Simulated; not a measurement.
The numbers below are computed, except where a source is named.
Question: These are the eigenvalues of the occupied orbitals of an atom or ion with whole-number occupations (eV). Level of theory: scalar-relativistic Kohn-Sham, BLYP, spin-polarised, spherical densities, finite nucleus; Fermi nuclear charge, rms radius of each element as measured or else 0.836 A^(1/3) + 0.57 fm (a radial shooting solver on a logarithmic mesh with Libxc functionals).

| orbital | eigenvalue |
|---|---|
| 1s down | -169989.8 |
| 1s up | -169989.8 |
| 2s up | -33933.48 |
| 2s down | -33933.47 |
| 2p up | -26327.48 |
| 2p down | -26327.47 |
| 3s up | -9054.341 |
| 3s down | -9054.118 |
| 3p up | -7009.699 |
| 3p down | -7009.454 |
| 3d up | -5642.829 |
| 3d down | -5642.631 |
| 4s up | -2593.657 |
| 4s down | -2593.513 |
| 4p up | -1930.470 |
| 4p down | -1930.353 |
| 4d up | -1409.704 |
| 4d down | -1409.571 |
| 4f up | -907.7739 |
| 4f down | -907.5615 |
| 5s up | -720.5495 |
| 5s down | -719.9414 |
| 5p up | -502.6916 |
| 5p down | -501.9426 |
| 5d up | -317.1727 |
| 5d down | -316.3692 |
| 6s up | -204.5809 |
| 6s down | -204.0188 |
| 6p up | -146.4104 |
| 6p down | -146.0318 |
| 5f up | -145.9344 |
| 5f down | -145.1764 |

Which element is it, and in what charge state? The configuration may be excited. Open shells, if any, are filled with parallel spins first.

Answer: Z = 107, bohrium, charge +8: Bh8+ in [Rn] 5f13. The list shows which subshells hold electrons but not how many an open one holds; the 1s level, -6247 hartree, gives Z - s = 111.8 by -(Z - s)^2/2, which with screening and relativity narrows Z to a few neighbours, and the depths of the outer levels then fix element, charge and occupations together.

Timing: the run behind this took 0.35 s of wall time on one thread (processor not recorded).
